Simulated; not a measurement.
`[CH3][Al]([F])[F]` + `[OH][In]([Cl])[Br]` → `C[O][In]([Cl])[Br]` + `[F][AlH][F]` at 400 K and 1 bar (substitution at a C–Al bond).

Computed with an electronic-structure code on PBE0-D4/def2-TZVP structures; ΔE is electronic, products minus reactants. CCSD(T)/CBS adds triple-zeta CCSD(T) − MP2 to the extrapolated MP2 energy (def2 sets, frozen cores). This one scheme is used for every species. def2 core potentials past Kr. For Br, In outer-core shells are correlated without core-valence functions, which leaves a few kJ/mol of doubt a bond. Scalar relativity is left out up to krypton. Each species was taken in one conformer, which may not be the lowest.

```tsv
species	CCSD(T)/CBS energy (Eh)	H − E (kJ/mol)	S (J/(mol·K))
`[CH3][Al]([F])[F]`	-481.63134	133.7	354.8
`[OH][In]([Cl])[Br]`	-3298.81138	67.8	389.1
`C[O][In]([Cl])[Br]`	-3338.04885	148.4	447.5
`[F][AlH][F]`	-442.35155	49.2	281.7
```

H − E and S are ideal-gas, rigid-rotor, harmonic terms from PBE0-D4/def2-TZVP, for one conformer and one mirror image of each species. 1 Eh = 2625.50 kJ/mol, R = 8.31446 J/(mol·K).

Question: By hand: ΔE, ΔH, ΔS and ΔG.

Answer: ΔE = (-3338.04885) + (-442.35155) − (-481.63134) − (-3298.81138) = 0.04232 Eh = 111.1 kJ/mol. Δ(H − E) = 148.4 + 49.2 − 133.7 − 67.8 = -3.9, so ΔH = 107.2 kJ/mol. ΔS = 447.5 + 281.7 − 354.8 − 389.1 = -14.7 J/(mol·K). ΔG = 107.2 − 400 × (-14.7)/1000 = 113.1 kJ/mol.

Question: By hand: the equilibrium constant, and the temperature at which ΔG would vanish if ΔH and ΔS stayed fixed.

Answer: log₁₀ K = −ΔG/(RT ln 10) = -14.8. ΔH and −TΔS have one sign here, so there is no such temperature.

The number of gas molecules stays the same, so ΔS is small and ΔH decides. A doubt of 5 kJ/mol in ΔE shifts log₁₀ K by 0.7 here. Other conformers and mirror images would add mixing entropy, several J/(mol·K) or more a flexible species. Modes under 60 cm⁻¹, often nearly free rotors, make the harmonic entropy too high. These are equilibria of isolated gas molecules and say nothing of rates. Largest T1 diagnostic: 0.014 (customary marks: 0.02 for closed shells, 0.045 for open ones).

Wall-clock times of runs on species here (4 to 8 atoms): PBE0-D4/def2-TZVP relaxation (4 runs), 9.5 to 32 s each on 2 to 4 threads, plus one NVIDIA H100 GPU for one of the runs; PBE0-D4/def2-TZVP vibrational analysis (4 runs), 21 s to 2.2 min each on 2 to 4 threads, plus one NVIDIA H100 GPU for one of the runs. The processor was AMD EPYC 7R13 (where recorded). Some hosts and some GPUs were shared, so the times are rough. The program was a development build.
